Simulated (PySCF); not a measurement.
# Radial density of Po⁺ (polonium, charge +1)

r2SCANh, [Xe] 4f14 5d10 6s2 6p3, high-spin 4S determinant. Computed with PySCF 2.14 in x2c-TZVPPall (11s7p6d3f, 83 functions), with the spin-free X2C one-electron Hamiltonian (Gaussian nucleus).

| r (bohr) | 4πr²ρ (e/bohr) | 4πr²(ρα − ρβ) |
| --- | --- | --- |
| 0.0126 | 116.8 | 0.0091 |
| 0.0212 | 104.3 | 0.0260 |
| 0.0356 | 144.0 | 0.0340 |
| 0.0598 | 148.9 | -0.0029 |
| 0.101 | 132.3 | 0.0356 |
| 0.169 | 128.8 | 0.0142 |
| 0.285 | 94.53 | 0.1053 |
| 0.479 | 65.66 | 0.0052 |
| 0.806 | 27.97 | 0.2367 |
| 1.36 | 11.14 | 0.2295 |
| 2.28 | 3.239 | 1.5885 |
| 3.83 | 0.4545 | 0.3941 |
| 6.45 | 0.01050 | 0.0104 |

Densities and radii are taken from the X2C orbitals without a picture-change correction, which distorts them close to the nucleus.

Spin-orbit coupling, which splits the p, d and f shells strongly at this Z, is absent. Spin-orbit coupling is strong in this species (close to jj coupling), so the high-spin LS determinant is a model state, not a physical level.

(1) Where is the radial spin density 4πr²(ρα − ρβ) most negative, and why is it negative at all?

Answers

(1) Around r = 0.0598 bohr, down to -0.0029 e/bohr: exchange with the open shell polarises the paired shells in an unrestricted calculation.
